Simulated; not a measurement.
Relaxation of trans-Cu(MeOH)2(tfac)2 (C12H16CuF6O6) with UKS r2SCAN-D4/def2-SVP.

```sh
$ dft run in.yaml --threads 2 --pin off --events-out ev --progress --plain --max-ram 32768MiB --backend cuda --devices 0, --max-vram 18GiB
```

```yaml
crystal:
  periodic: [false, false, false]
  atoms:
    - {symbol: C, position_ang: [0.166340, -1.046030, 2.998490]}
    - {symbol: C, position_ang: [-0.874170, 0.496880, -3.049300]}
    - {symbol: C, position_ang: [2.845510, 0.948890, 0.004770]}
    - {symbol: C, position_ang: [4.334220, 0.697950, 0.005140]}
    - {symbol: C, position_ang: [2.448620, 2.303600, 0.013730]}
    - {symbol: C, position_ang: [1.134160, 2.717720, 0.024550]}
    - {symbol: C, position_ang: [0.965430, 4.254940, 0.040720]}
    - {symbol: C, position_ang: [-2.610880, -0.854460, 0.405700]}
    - {symbol: C, position_ang: [-4.047840, -0.654450, 0.823150]}
    - {symbol: C, position_ang: [-2.254920, -2.163840, 0.011750]}
    - {symbol: C, position_ang: [-0.992280, -2.504680, -0.427350]}
    - {symbol: C, position_ang: [-0.835270, -4.001660, -0.785170]}
    - {symbol: Cu, position_ang: [0.124530, 0.119500, -0.031950]}
    - {symbol: F, position_ang: [1.577430, 4.836620, -1.004740]}
    - {symbol: F, position_ang: [1.512170, 4.800860, 1.142220]}
    - {symbol: F, position_ang: [-0.307830, 4.639520, 0.009430]}
    - {symbol: F, position_ang: [-1.792960, -4.416810, -1.634140]}
    - {symbol: F, position_ang: [-0.939580, -4.778780, 0.306530]}
    - {symbol: F, position_ang: [0.333820, -4.278150, -1.356840]}
    - {symbol: O, position_ang: [0.289970, 0.211040, 2.359910]}
    - {symbol: O, position_ang: [0.372990, 0.355060, -2.394350]}
    - {symbol: O, position_ang: [2.091260, -0.040150, -0.006110]}
    - {symbol: O, position_ang: [0.064920, 2.067940, 0.036110]}
    - {symbol: O, position_ang: [-1.849100, 0.129730, 0.446500]}
    - {symbol: O, position_ang: [0.035750, -1.808420, -0.584850]}
    - {symbol: H, position_ang: [-0.496240, 0.742560, 2.540030]}
    - {symbol: H, position_ang: [0.175440, -0.929480, 4.086480]}
    - {symbol: H, position_ang: [1.028640, -1.633700, 2.690150]}
    - {symbol: H, position_ang: [-0.745590, -1.568330, 2.696570]}
    - {symbol: H, position_ang: [0.739190, -0.518260, -2.586850]}
    - {symbol: H, position_ang: [-0.741390, 0.506800, -4.135360]}
    - {symbol: H, position_ang: [-1.284990, 1.450940, -2.724710]}
    - {symbol: H, position_ang: [-1.568600, -0.301970, -2.775030]}
    - {symbol: H, position_ang: [4.787260, 1.174980, -0.860310]}
    - {symbol: H, position_ang: [4.525610, -0.370510, -0.022160]}
    - {symbol: H, position_ang: [4.775980, 1.126300, 0.901460]}
    - {symbol: H, position_ang: [3.219520, 3.056990, 0.012150]}
    - {symbol: H, position_ang: [-4.711630, -0.961600, 0.018950]}
    - {symbol: H, position_ang: [-4.218840, 0.391680, 1.059320]}
    - {symbol: H, position_ang: [-4.266690, -1.267530, 1.694590]}
    - {symbol: H, position_ang: [-3.009960, -2.931710, 0.050810]}
basis:
  gaussian: {orbitals: def2-SVP, fitting: {mean_field: def2-universal-jkfit}}
magnetization: {spin_polarized: true, initial_magnetization: 1}
hamiltonian: {xc: r2scan, dispersion: d4}
scf: {lower_state_search: "off"}
output: {orbitals: {seedname: orbitals}}
relax: {f_tol: 0.03, max_steps: 70}
```

Run time 9.6 min (2 threads of AMD EPYC 7R13 on a shared host and a share (18 GiB) of an NVIDIA H100 80GB HBM3), peak host memory 1 GiB.

Positions (Å) and forces (eV/Å) at steps 1, 2, 3, 4, 5, 6 of 66:

```xyz
41
step=1 energy=-85874.1847 eV
C     0.166   -1.046    2.998   -0.006    0.524   -0.131
C    -0.874    0.497   -3.049    0.498   -0.102    0.136
C     2.846    0.949    0.005    0.933    0.644    0.018
C     4.334    0.698    0.005   -0.473   -0.251    0.007
C     2.449    2.304    0.014    0.005   -0.438   -0.018
C     1.134    2.718    0.025    0.032    1.144    0.004
C     0.965    4.255    0.041   -0.157    0.546    0.028
C    -2.611   -0.854    0.406   -0.867   -0.623    0.131
C    -4.048   -0.654    0.823    0.454    0.255   -0.066
C    -2.255   -2.164    0.012    0.008    0.450    0.127
C    -0.992   -2.505   -0.427   -0.013   -1.069   -0.324
C    -0.835   -4.002   -0.785    0.133   -0.482   -0.209
Cu    0.125    0.119   -0.032   -0.220   -0.252    0.013
F     1.577    4.837   -1.005    0.141   -0.195   -0.216
F     1.512    4.801    1.142    0.118   -0.209    0.204
F    -0.308    4.640    0.009   -0.217   -0.264   -0.018
F    -1.793   -4.417   -1.634   -0.201    0.199   -0.071
F    -0.940   -4.779    0.307   -0.012    0.149    0.259
F     0.334   -4.278   -1.357    0.182    0.261    0.000
O     0.290    0.211    2.360    0.151    0.115   -0.262
O     0.373    0.355   -2.394    0.131    0.133    0.249
O     2.091   -0.040   -0.006   -0.836   -0.755   -0.125
O     0.065    2.068    0.036   -0.513   -0.538    0.091
O    -1.849    0.130    0.447    0.976    0.766   -0.212
O     0.036   -1.808   -0.585    0.536    0.708    0.243
H    -0.496    0.743    2.540   -0.113    0.010   -0.021
H     0.175   -0.929    4.086    0.022   -0.114    0.366
H     1.029   -1.634    2.690    0.273   -0.265   -0.046
H    -0.746   -1.568    2.697   -0.330   -0.278   -0.093
H     0.739   -0.518   -2.587   -0.020   -0.108    0.026
H    -0.741    0.507   -4.135   -0.101    0.048   -0.363
H    -1.285    1.451   -2.725   -0.201    0.313    0.052
H    -1.569   -0.302   -2.775   -0.333   -0.279    0.076
H     4.787    1.175   -0.860    0.239    0.227   -0.342
H     4.526   -0.371   -0.022    0.109   -0.399   -0.009
H     4.776    1.126    0.901    0.241    0.207    0.361
H     3.220    3.057    0.012    0.338    0.354   -0.004
H    -4.712   -0.962    0.019   -0.324   -0.164   -0.308
H    -4.219    0.392    1.059   -0.095    0.385    0.102
H    -4.267   -1.268    1.695   -0.146   -0.283    0.353
H    -3.010   -2.932    0.051   -0.346   -0.368   -0.009
41
step=2 energy=-85874.3431 eV
C     0.163   -1.042    2.945    0.006    0.149   -0.047
C    -0.880    0.486   -3.001    0.158   -0.021    0.045
C     2.860    0.956   -0.010    0.358    0.253    0.050
C     4.346    0.675    0.002   -0.221   -0.073   -0.020
C     2.460    2.316    0.012    0.009   -0.270   -0.019
C     1.137    2.735    0.035   -0.052    0.463   -0.021
C     0.946    4.268    0.050   -0.068    0.043    0.025
C    -2.617   -0.852    0.396   -0.378   -0.245    0.019
C    -4.050   -0.621    0.822    0.221    0.079   -0.030
C    -2.260   -2.170    0.010   -0.014    0.269    0.040
C    -0.984   -2.520   -0.419    0.061   -0.455   -0.122
C    -0.807   -4.011   -0.782    0.062   -0.037   -0.077
Cu    0.125    0.118   -0.031   -0.113   -0.148    0.019
F     1.554    4.838   -1.005    0.011   -0.023   -0.023
F     1.492    4.804    1.157    0.004   -0.023    0.019
F    -0.339    4.618    0.019    0.016   -0.076   -0.005
F    -1.763   -4.417   -1.639   -0.014    0.024    0.010
F    -0.912   -4.777    0.318    0.014    0.029    0.032
F     0.375   -4.256   -1.344   -0.025    0.078    0.028
O     0.288    0.223    2.318   -0.045    0.019   -0.031
O     0.376    0.359   -2.356   -0.011   -0.030    0.028
O     2.088   -0.034   -0.037   -0.304   -0.200   -0.075
O     0.069    2.067    0.056   -0.052   -0.160    0.063
O    -1.841    0.136    0.408    0.445    0.219   -0.115
O     0.052   -1.814   -0.537    0.069    0.301    0.173
H    -0.530    0.726    2.451    0.028   -0.042   -0.027
H     0.121   -0.950    4.044    0.000   -0.029    0.056
H     1.058   -1.617    2.675    0.044   -0.060   -0.001
H    -0.726   -1.597    2.596   -0.046   -0.052   -0.019
H     0.719   -0.536   -2.503   -0.023    0.012    0.018
H    -0.779    0.459   -4.098   -0.024    0.004   -0.068
H    -1.286    1.463   -2.709   -0.059    0.063    0.010
H    -1.591   -0.297   -2.685   -0.073   -0.055    0.022
H     4.823    1.159   -0.860    0.088    0.059   -0.085
H     4.526   -0.404   -0.032    0.010   -0.094   -0.006
H     4.795    1.096    0.910    0.077    0.057    0.096
H     3.237    3.078    0.011    0.093    0.105   -0.001
H    -4.733   -0.938    0.024   -0.101   -0.044   -0.072
H    -4.210    0.438    1.047   -0.006    0.090    0.017
H    -4.277   -1.225    1.709   -0.055   -0.077    0.097
H    -3.026   -2.941    0.035   -0.088   -0.105   -0.005
41
step=3 energy=-85874.3764 eV
C     0.150   -1.057    2.908    0.001   -0.087    0.030
C    -0.917    0.439   -2.964   -0.037    0.005   -0.018
C     2.876    0.971   -0.015   -0.002    0.025   -0.085
C     4.356    0.666   -0.013   -0.006    0.010    0.021
C     2.479    2.333    0.017    0.013   -0.040    0.015
C     1.150    2.758    0.055   -0.049    0.007    0.017
C     0.939    4.285    0.074   -0.021   -0.064    0.007
C    -2.614   -0.834    0.361    0.008   -0.054    0.141
C    -4.035   -0.575    0.804    0.009    0.007   -0.060
C    -2.260   -2.158   -0.008   -0.013    0.051   -0.057
C    -0.970   -2.522   -0.402    0.043    0.004   -0.067
C    -0.774   -4.005   -0.773    0.025    0.061    0.014
Cu    0.136    0.124   -0.022    0.010   -0.022   -0.003
F     1.538    4.860   -0.985   -0.009    0.024    0.023
F     1.481    4.823    1.182   -0.019    0.013   -0.026
F    -0.352    4.609    0.045    0.055   -0.002    0.003
F    -1.720   -4.415   -1.638    0.034   -0.011    0.032
F    -0.876   -4.773    0.327    0.014   -0.018   -0.017
F     0.417   -4.225   -1.325   -0.059    0.009    0.009
O     0.264    0.221    2.304   -0.168    0.020    0.058
O     0.348    0.322   -2.335   -0.039   -0.083   -0.052
O     2.092   -0.017   -0.062   -0.022    0.052    0.029
O     0.088    2.075    0.091    0.108    0.034   -0.004
O    -1.819    0.149    0.367    0.026   -0.027   -0.064
O     0.071   -1.807   -0.476   -0.117   -0.044    0.093
H    -0.585    0.685    2.389    0.140   -0.059   -0.015
H     0.042   -0.987    4.009    0.010   -0.006   -0.108
H     1.082   -1.601    2.684   -0.091    0.044    0.023
H    -0.699   -1.645    2.500    0.097    0.070    0.047
H     0.672   -0.585   -2.448   -0.009    0.073    0.010
H    -0.840    0.373   -4.066    0.004   -0.001    0.065
H    -1.315    1.432   -2.701    0.011   -0.050   -0.008
H    -1.635   -0.327   -2.609    0.041    0.041   -0.021
H     4.848    1.158   -0.869   -0.021   -0.021    0.031
H     4.516   -0.419   -0.066   -0.012    0.044    0.000
H     4.822    1.066    0.903   -0.012   -0.022   -0.037
H     3.260    3.098    0.015   -0.022   -0.020    0.000
H    -4.742   -0.887    0.018    0.018    0.022    0.034
H    -4.173    0.492    1.024    0.008   -0.036   -0.016
H    -4.269   -1.173    1.701    0.023    0.024   -0.034
H    -3.035   -2.928    0.002    0.030    0.027   -0.008
41
step=4 energy=-85874.3838 eV
C     0.140   -1.078    2.919   -0.003   -0.062    0.013
C    -0.955    0.406   -2.962   -0.047    0.003   -0.005
C     2.886    0.984   -0.036   -0.061   -0.025    0.136
C     4.362    0.671   -0.029    0.036    0.017   -0.051
C     2.491    2.345    0.014    0.022    0.023   -0.037
C     1.162    2.769    0.067   -0.034   -0.072   -0.035
C     0.944    4.293    0.092   -0.011   -0.033    0.018
C    -2.600   -0.827    0.365   -0.011    0.083   -0.224
C    -4.026   -0.548    0.774   -0.004   -0.032    0.069
C    -2.256   -2.148   -0.020   -0.001   -0.032    0.015
C    -0.962   -2.518   -0.396    0.051    0.072    0.059
C    -0.757   -3.999   -0.764   -0.001    0.047   -0.012
Cu    0.147    0.128   -0.013    0.028    0.013    0.000
F     1.538    4.876   -0.965   -0.007    0.016    0.019
F     1.483    4.832    1.201   -0.007    0.011   -0.012
F    -0.349    4.609    0.066    0.033    0.008    0.001
F    -1.698   -4.415   -1.631    0.008   -0.024    0.018
F    -0.857   -4.768    0.336    0.018    0.001   -0.016
F     0.436   -4.210   -1.313   -0.028   -0.008   -0.001
O     0.254    0.201    2.320   -0.085    0.006    0.041
O     0.311    0.306   -2.334   -0.021   -0.058   -0.028
O     2.099   -0.004   -0.071    0.016    0.069   -0.038
O     0.104    2.080    0.105    0.081    0.036    0.008
O    -1.801    0.154    0.360   -0.047   -0.069    0.073
O     0.082   -1.806   -0.439   -0.081   -0.089    0.026
H    -0.596    0.663    2.399    0.081   -0.030   -0.007
H     0.027   -1.013    4.018    0.006    0.005   -0.058
H     1.072   -1.621    2.698   -0.049    0.030    0.010
H    -0.705   -1.666    2.507    0.052    0.041    0.024
H     0.649   -0.596   -2.446   -0.004    0.051    0.002
H    -0.876    0.344   -4.064    0.005   -0.001    0.042
H    -1.368    1.391   -2.698    0.017   -0.041   -0.007
H    -1.662   -0.370   -2.610    0.035    0.030   -0.014
H     4.861    1.159   -0.883   -0.009   -0.021    0.028
H     4.516   -0.415   -0.082   -0.007    0.037   -0.003
H     4.830    1.067    0.888   -0.034   -0.018   -0.036
H     3.272    3.110    0.010   -0.025   -0.028   -0.003
H    -4.725   -0.861   -0.019    0.050    0.013    0.024
H    -4.156    0.522    0.982    0.012   -0.036   -0.008
H    -4.281   -1.134    1.674   -0.005    0.034   -0.032
H    -3.036   -2.914   -0.025    0.032    0.035    0.000
41
step=5 energy=-85874.3924 eV
C     0.131   -1.103    2.938   -0.009   -0.008   -0.010
C    -0.998    0.363   -2.958   -0.029   -0.002    0.015
C     2.896    0.998   -0.039   -0.058   -0.041    0.040
C     4.370    0.680   -0.055    0.039    0.009   -0.018
C     2.504    2.358    0.016    0.020    0.053   -0.016
C     1.175    2.780    0.079   -0.006   -0.079   -0.013
C     0.951    4.303    0.115   -0.006    0.014    0.000
C    -2.596   -0.809    0.329    0.070    0.083   -0.047
C    -4.020   -0.521    0.733   -0.029   -0.021    0.019
C    -2.254   -2.133   -0.045    0.003   -0.055   -0.025
C    -0.951   -2.512   -0.382    0.023    0.120    0.040
C    -0.741   -3.992   -0.746   -0.016    0.000    0.006
Cu    0.160    0.134    0.002    0.019    0.030   -0.005
F     1.541    4.896   -0.939    0.004    0.007    0.005
F     1.490    4.838    1.226    0.003   -0.007    0.005
F    -0.342    4.613    0.092    0.001    0.008    0.001
F    -1.676   -4.415   -1.616   -0.011   -0.017    0.005
F    -0.839   -4.761    0.353    0.016    0.005    0.005
F     0.454   -4.198   -1.292    0.006   -0.009   -0.016
O     0.250    0.176    2.342    0.017   -0.002   -0.010
O     0.269    0.288   -2.329    0.005   -0.026    0.010
O     2.106    0.012   -0.071    0.026    0.040   -0.018
O     0.122    2.087    0.122    0.017    0.009    0.015
O    -1.787    0.164    0.345   -0.096   -0.055    0.046
O     0.096   -1.806   -0.392   -0.034   -0.099    0.006
H    -0.594    0.643    2.423   -0.010    0.010    0.009
H     0.019   -1.040    4.035   -0.002    0.010    0.019
H     1.057   -1.651    2.715    0.014   -0.001   -0.007
H    -0.716   -1.683    2.526   -0.016   -0.007   -0.011
H     0.630   -0.604   -2.447   -0.005    0.027   -0.006
H    -0.915    0.311   -4.058    0.001   -0.001   -0.001
H    -1.434    1.335   -2.687    0.014   -0.021   -0.003
H    -1.687   -0.432   -2.613    0.017    0.008   -0.005
H     4.860    1.172   -0.910   -0.009   -0.003    0.009
H     4.518   -0.405   -0.118    0.000    0.008   -0.002
H     4.850    1.065    0.859   -0.012   -0.007   -0.012
H     3.285    3.122    0.007   -0.010   -0.015   -0.001
H    -4.717   -0.824   -0.063    0.015    0.002    0.006
H    -4.141    0.550    0.943    0.005   -0.012   -0.005
H    -4.285   -1.106    1.630    0.005    0.021   -0.025
H    -3.039   -2.893   -0.069    0.019    0.025   -0.005
41
step=6 energy=-85874.3986 eV
C     0.113   -1.127    2.944   -0.005    0.028   -0.008
C    -1.037    0.306   -2.940   -0.013   -0.003    0.023
C     2.907    1.013   -0.050   -0.018   -0.042   -0.045
C     4.380    0.693   -0.100    0.014    0.002    0.013
C     2.518    2.373    0.015   -0.002    0.048    0.005
C     1.190    2.791    0.099    0.025   -0.039    0.000
C     0.961    4.312    0.151    0.007    0.036   -0.009
C    -2.591   -0.789    0.303    0.074    0.071    0.017
C    -4.021   -0.493    0.678   -0.024   -0.008   -0.003
C    -2.250   -2.114   -0.071    0.042   -0.060   -0.036
C    -0.939   -2.504   -0.362   -0.020    0.109    0.013
C    -0.725   -3.984   -0.719   -0.029   -0.030    0.018
Cu    0.173    0.142    0.022    0.003    0.017   -0.005
F     1.546    4.919   -0.898    0.005   -0.002    0.001
F     1.502    4.838    1.265    0.007   -0.016    0.016
F    -0.332    4.620    0.136   -0.018    0.004    0.000
F    -1.660   -4.417   -1.585   -0.021   -0.008    0.000
F    -0.818   -4.748    0.384    0.015    0.012    0.017
F     0.469   -4.189   -1.266    0.029   -0.008   -0.027
O     0.249    0.156    2.362    0.077   -0.007   -0.032
O     0.233    0.266   -2.312    0.014   -0.021    0.023
O     2.114    0.029   -0.079    0.034    0.000    0.010
O     0.140    2.095    0.152   -0.037   -0.007    0.010
O    -1.775    0.176    0.350   -0.093   -0.040    0.023
O     0.114   -1.807   -0.337   -0.020   -0.066    0.007
H    -0.587    0.635    2.449   -0.058    0.027    0.013
H     0.004   -1.072    4.041   -0.008    0.003    0.050
H     1.031   -1.684    2.715    0.037   -0.020   -0.013
H    -0.741   -1.691    2.528   -0.044   -0.026   -0.021
H     0.625   -0.611   -2.442   -0.018    0.033   -0.001
H    -0.951    0.272   -4.040   -0.005    0.000   -0.021
H    -1.505    1.260   -2.656    0.014   -0.020   -0.004
H    -1.698   -0.516   -2.606    0.017    0.008   -0.004
H     4.855    1.195   -0.957   -0.005    0.011   -0.005
H     4.523   -0.391   -0.180    0.002   -0.010   -0.002
H     4.876    1.064    0.810    0.006    0.001    0.002
H     3.298    3.137    0.000    0.004    0.003   -0.001
H    -4.703   -0.788   -0.134   -0.003   -0.008   -0.008
H    -4.137    0.577    0.887   -0.004    0.011    0.000
H    -4.309   -1.077    1.567    0.002    0.005   -0.008
H    -3.041   -2.865   -0.124    0.016    0.012   -0.004
```

Single mean-field runs in def2-SVP are fitted with def2-universal-jkfit.
